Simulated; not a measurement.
Question: Name a neutral molecule of B, C, N, Si and H with HOMO energy (PBE/def2-TZVPP) between -6.80 and -6.50 eV and size of the dipole moment (PBE/def2-TZVPP) between 2.20 and 2.50 D (PBE0-D4/def2-TZVP geometry).

Answer: `CN([SiH3])B[SiH3]` (-6.56 eV, 2.48 D); `C=NB[SiH3]` (-6.63 eV, 2.30 D); `BCB(N)[SiH3]` (-6.55 eV, 2.34 D); `NB([SiH3])C[SiH3]` (-6.55 eV, 2.40 D). Other molecules can fit too; these were computed, each in one conformer that needn't be the lowest.

Wall-clock times of runs on species here: PBE0-D4/def2-TZVP vibrational analysis (2 runs), 2.3 to 3.7 min each. They ran on 2 to 4 threads of Intel Xeon Platinum 8259CL or Intel Xeon Platinum 8581C. Shared hosts; development build.
